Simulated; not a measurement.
Reactions of C₂H₁₁NSi₂, SMILES `C[SiH2]N(C)[SiH3]`.

Gas-phase electronic energies from the program, PBE0-D4/def2-TZVP geometries. CCSD(T)/CBS adds triple-zeta CCSD(T) − MP2 to the extrapolated MP2 energy (def2 sets, frozen cores). This one scheme is used for every species. DFT in def2-TZVPP. B3LYP here is the variant with VWN-RPA as its local correlation; programs differ in this. No spin–orbit coupling; open shells (•) take unrestricted orbitals. def2 core potentials past Kr. For In outer-core shells are correlated without core-valence functions, which leaves a few kJ/mol of doubt a bond. Each species was taken in one conformer, which may not be the lowest.

| reaction | B2PLYP (eV) | ωB97M-V (eV) | B3LYP-D4 (eV) | CCSD(T)/CBS(def2) (eV) |
| --- | --- | --- | --- | --- |
| `C[SiH2]N(C)[SiH3]` → `CN([SiH3])[SiH3]` + `[CH2]` (triplet) | 4.87 | 5.03 | 4.91 | 4.99 |
| `C[SiH2]N(C)[SiH3]` + H₂O → `CN([SiH3])[SiH2]O` + CH₄ | -1.21 | -1.14 | -1.17 | -1.11 |
| `C[SiH2]N(C)[SiH3]` + `NCBO` → `COBCN` + `CN([SiH3])[SiH3]` | 1.12 | 1.19 | 1.11 | 1.18 |
| `C[SiH2]N(C)[SiH3]` + `NB(N)O` → `COB(N)N` + `C[SiH2]N[SiH3]` | 0.06 | 0.09 | 0.08 | 0.12 |
| `C[SiH2]N(C)[SiH3]` + `[SiH3]S` → `C[SiH2]S[SiH3]` + `CN[SiH3]` | -0.10 | -0.09 | -0.09 | -0.09 |
| `C[SiH2]N(C)[SiH3]` → `[CH3]`• + `CN([SiH2])[SiH3]`• | 3.86 | 4.12 | 3.83 | 4.07 |
| `C[SiH2]N(C)[SiH3]` + H–F → `CN([SiH3])[SiH2]F` + CH₄ | -1.74 | -1.66 | -1.68 | -1.62 |
| `C[SiH2]N(C)[SiH3]` → `CN[SiH3]` + `C[SiH]` | 2.94 | 2.99 | 2.98 | 3.05 |
| `C[SiH2]N(C)[SiH3]` + `[OH][In]([Cl])[Cl]` → `C[O][In]([Cl])[Cl]` + `CN([SiH3])[SiH3]` | 1.07 | 1.13 | 1.05 | 1.12 |
| `C[SiH2]N(C)[SiH3]` → `[CH2]` (triplet) + `C[SiH2]N[SiH3]` | 3.96 | 4.11 | 4.04 | 4.08 |

Largest T1 diagnostic: 0.015, for `C[O][In]([Cl])[Cl]`.

Wall times of runs on species here (2 to 16 atoms): PBE0-D4/def2-TZVPP single point (21 runs), 0.15 to 10 s each on 2 to 4 threads, plus one NVIDIA H100 GPU for 2 of the runs; PBE0-D4/def2-TZVP vibrational analysis (17 runs), 0.8 s to 2.8 min each on 2 to 4 threads, plus one NVIDIA H100 GPU for one of the runs. They ran on various AMD EPYC, Arm Neoverse and Intel Xeon processors (where recorded). Some hosts and some GPUs were shared, so the times are rough. The program was a development build.
